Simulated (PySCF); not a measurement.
Fill in the blanks.

Compound: Au(CO)Me, C2H3AuO (singlet state).
SMILES: `[CH3][Au]<-[C-]#[O+]`

| property | level | value |
| --- | --- | --- |
| point group | PBE0-D3(BJ)/def2-SVP | ? |
| rotational constants A, B, C | PBE0-D3(BJ)/def2-SVP | ? |
| dipole moment | CAM-B3LYP/def2-SVPD | ? |
| HOMO energy | CAM-B3LYP/def2-SVPD | -8.70 eV |
| LUMO energy | CAM-B3LYP/def2-SVPD | ? |
| lowest singlet excitation | TDDFT CAM-B3LYP/def2-SVPD | 4.55 eV (272 nm, f = 0.070 summed over 2 states within 0.01 eV) |
| lowest triplet excitation (Tamm–Dancoff) | TDA CAM-B3LYP/def2-SVPD | 4.21 eV |
| static isotropic polarisability | CAM-B3LYP/def2-SVPD | ? |
| vertical ionisation energy | ΔSCF CAM-B3LYP/def2-SVPD | ? |
| 13C chemical shifts (computed TMS as zero) by class | GIAO B3LYP/pcSseg-1 (def2-TZVP on Au) | 164.2 (1 C), -5.2 (1 C) ppm |
| 1H chemical shifts (computed TMS as zero) by class | GIAO B3LYP/pcSseg-1 (def2-TZVP on Au) | ? |

Electronic properties: PySCF, gas phase, density fitting. Geometry: PBE0-D3(BJ)/def2-SVP; no solvent, vibrations or thermal averaging. Atoms past krypton carry effective core potentials; spin–orbit coupling is left out. Atoms bound to Au lack the heavy atom's spin–orbit term in their shielding, so their NMR values are less reliable.

Question: The rotational constants A, B, C?

Answer: 157.737, 1.926, 1.926 GHz.

Question: The 1H chemical shifts (computed TMS as zero) by class?

Answer: 0.08 (3 H) ppm.

Question: The LUMO energy?

Answer: -0.89 eV.

Question: What is the vertical ionisation energy?

Answer: 9.52 eV.

Question: The point group?

Answer: C3v.

Question: Give the dipole moment.

Answer: 1.96 D.

Question: The static isotropic polarisability?

Answer: 60.2 au.

The principal polarisabilities are 46.5, 46.5 and 87.7 au; their mean is the isotropic value. The polarisability is 8.93 Å³ as a volume (1 au = 0.148185 Å³). No computed singlet falls in the visible range (750 to 380 nm, 1.65 to 3.26 eV); S1 lies 1.29 eV above its blue end. The vertical singlet–triplet gap S1 − T1 is 0.34 eV (TDDFT singlet less Tamm–Dancoff triplet). The dipole equals about 6.5 × 10⁻³⁰ C·m (1 D = 3.33564 × 10⁻³⁰ C·m).

Wall times with 7 atoms in the input: B3LYP/pcSseg-1 Au:def2-TZVP NMR shielding, 4.6 s; TDDFT CAM-B3LYP/def2-SVPD, 22 s; PBE0-D3(BJ)/def2-SVP geometry optimisation, 24 s. They ran on one thread (processor not recorded). The times give a sense of scale, and aren't a controlled comparison.
